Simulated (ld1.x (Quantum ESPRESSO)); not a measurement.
Plane-wave convergence, TM potential for Ac (Z = 89)

- Element: actinium
- Generator: ld1.x (Quantum ESPRESSO) 7.5
- Type: norm-conserving Troullier–Martins (Kleinman–Bylander form)
- Functional: PBE
- Relativity: scalar-relativistic
- Frozen core: [Xe] 4f14 5d10
- Valence charge: 11
- Reference configuration: 5f1 6s2 6p6 6d0 7s2 7p0
- Partial waves: 6s (bound): rc 1.60 bohr; 6d (bound, empty): rc 4.10 bohr; 5f (bound): rc 2.00 bohr; 6p (bound): rc 1.95 bohr
- Local potential: the p channel
- Core correction: a·sin(br)/r model core inside 1.40 bohr

Occupied shells without a wave of their own: 7s. They enter only through the test configuration that unscreens the potential, and ld1.x also counts them in the model core charge.

The pseudo-atom Hamiltonian at the reference potential is diagonalised in spherical Bessel functions j_l(qr) that vanish at 20 bohr, with q² up to the cutoff. All-electron valence levels (Ry): 6s -3.0762, 7s -0.4200, 6d -0.2980, 5f -0.0984, 6p -1.5918, 7p -0.1995.

Question: How do the lowest levels (Ry) of each channel move with the cutoff, and are there ghosts?

Answer:

```json
{"cutoff (Ry)": "8", "s #1": "-2.7536", "s #2": "-0.3756", "d #1": "-0.2975", "d #2": "-0.0276", "f #1": "0.0181", "p #1": "-1.5053", "p #2": "-0.1917", "p #3": "-0.0171", "Σ f·Δε (mRy)": "1379.5"}
{"cutoff (Ry)": "12", "s #1": "-2.9690", "s #2": "-0.4064", "d #1": "-0.2980", "d #2": "-0.0277", "f #1": "0.0176", "p #1": "-1.5388", "p #2": "-0.1942", "p #3": "-0.0179", "Σ f·Δε (mRy)": "685.9"}
{"cutoff (Ry)": "21", "s #1": "-3.0425", "s #2": "-0.4207", "d #1": "-0.2980", "d #2": "-0.0278", "f #1": "0.0167", "p #1": "-1.5877", "p #2": "-0.1998", "p #3": "-0.0197", "Σ f·Δε (mRy)": "216.0"}
{"cutoff (Ry)": "30", "s #1": "-3.0524", "s #2": "-0.4216", "d #1": "-0.2980", "d #2": "-0.0278", "f #1": "0.0134", "p #1": "-1.5892", "p #2": "-0.2001", "p #3": "-0.0198", "Σ f·Δε (mRy)": "181.6"}
{"cutoff (Ry)": "45", "s #1": "-3.0739", "s #2": "-0.4245", "d #1": "-0.2980", "d #2": "-0.0278", "f #1": "-0.0593", "p #1": "-1.5916", "p #2": "-0.2003", "p #3": "-0.0199", "Σ f·Δε (mRy)": "45.6"}
{"cutoff (Ry)": "55", "s #1": "-3.0750", "s #2": "-0.4247", "d #1": "-0.2980", "d #2": "-0.0278", "f #1": "-0.0890", "p #1": "-1.5917", "p #2": "-0.2003", "p #3": "-0.0199", "Σ f·Δε (mRy)": "12.8"}
{"cutoff (Ry)": "80", "s #1": "-3.0760", "s #2": "-0.4248", "d #1": "-0.2980", "d #2": "-0.0278", "f #1": "-0.0984", "p #1": "-1.5918", "p #2": "-0.2003", "p #3": "-0.0199", "Σ f·Δε (mRy)": "0.8"}
{"cutoff (Ry)": "100", "s #1": "-3.0762", "s #2": "-0.4249", "d #1": "-0.2980", "d #2": "-0.0278", "f #1": "-0.0984", "p #1": "-1.5918", "p #2": "-0.2003", "p #3": "-0.0199", "Σ f·Δε (mRy)": "0.1"}
{"cutoff (Ry)": "400", "s #1": "-3.0762", "s #2": "-0.4249", "d #1": "-0.2980", "d #2": "-0.0278", "f #1": "-0.0984", "p #1": "-1.5918", "p #2": "-0.2003", "p #3": "-0.0199", "Σ f·Δε (mRy)": "0.0"}
```

Result: no extra level below or beside the all-electron valence levels (s, d, f, p tested); 10 mRy is reached at 60 Ry and 1 mRy at 80 Ry.

ld1.x takes every shell without a wave as core, so the model core holds the 7s electrons as well and exchange and correlation see them twice. This cancels in the reference configuration, but the file is broken for other ones, and its errors say nothing about a proper core correction. No test is counted, since the test run did not reproduce the reference configuration.

Timing: the calculation behind this needed 9.4 s (wall time) on one thread (processor not recorded).
